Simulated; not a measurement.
Results of a calculation; reference values are marked as such.
Db+, configuration [Rn] 5f14 6d2 7s1 7p1 (not the ground configuration).

Level of theory: Dirac Kohn-Sham, SOGGA, spin-unpolarised, spherical densities, finite nucleus; open shells are shared between the two j in proportion to 2j + 1; Fermi nuclear charge, rms radius 5.96 fm (estimated from 0.836 A^(1/3) + 0.57 fm) (a radial shooting solver on a logarithmic mesh with Libxc functionals).

Energy parts (eV):
| part | energy |
|---|---|
| total | -1080530.47 |
| kinetic | 1444944.40 |
| electron-nucleus | -2901787.25 |
| Hartree | 392824.57 |
| exchange-correlation | -16512.19 |

Orbitals (lengths in bohr, moments of r in powers of bohr):
orbital      occ.  eigenvalue (eV)       <r^4>  small-component weight
1s1/2           2        -161036.1   9.354e-08                1.75e-01
2s1/2           2        -31736.72  0.00001174                4.24e-02
2p1/2           2        -30819.21   6.348e-06                4.28e-02
2p3/2           4        -23251.62  0.00001576                3.38e-02
3s1/2           2        -8345.160   0.0004186                1.48e-02
3p1/2           2        -7907.552   0.0003435                1.48e-02
3p3/2           4        -6105.174   0.0006628                1.22e-02
3d3/2           4        -5417.929   0.0004049                1.21e-02
3d5/2           6        -5086.079   0.0004823                1.15e-02
4s1/2           2        -2294.557    0.008007                5.65e-03
4p1/2           2        -2085.991    0.007844                5.57e-03
4p3/2           4        -1586.060     0.01392                4.54e-03
4d3/2           4        -1258.706     0.01357                4.32e-03
4d5/2           6        -1172.821     0.01569                4.09e-03
4f5/2           6        -741.5463     0.01374                3.74e-03
4f7/2           8        -717.0180     0.01471                3.65e-03
5s1/2           2        -557.4882      0.1240                2.04e-03
5p1/2           2        -468.1592      0.1395                1.94e-03
5p3/2           4        -332.7972      0.2510                1.53e-03
5d3/2           4        -202.3450      0.3639                1.30e-03
5d5/2           6        -182.6275      0.4293                1.21e-03
5f5/2           6         -35.4083       1.675                7.47e-04
5f7/2           8         -32.0695       1.922                7.11e-04
6s1/2           2         -93.6868       2.733                5.23e-04
6p1/2           2         -65.2491       4.087                4.34e-04
6p3/2           4         -42.3849       9.068                2.92e-04
6d3/2         0.8         -12.8639       51.19                1.32e-04
6d5/2         1.2         -11.4430       67.67                1.14e-04
7s1/2           1         -14.3973       125.6                7.61e-05
7p1/2    0.333333          -9.1177       283.1                5.01e-05
7p3/2    0.666667          -6.9124       587.4                3.54e-05

The highest occupied level is 7p3/2 at -6.912 eV. Summed over all electrons, <r^2> = 79.59 bohr^2, which gives a Langevin (diamagnetic) susceptibility term of -63 x 10^-6 cm^3/mol. The electron density at the nucleus is 1.875e+07 e/bohr^3. The density falls to 0.001 e/bohr^3 at r = 4.82 bohr.

Time and hardware: the calculation behind this needed 0.24 s on one thread (processor not recorded).
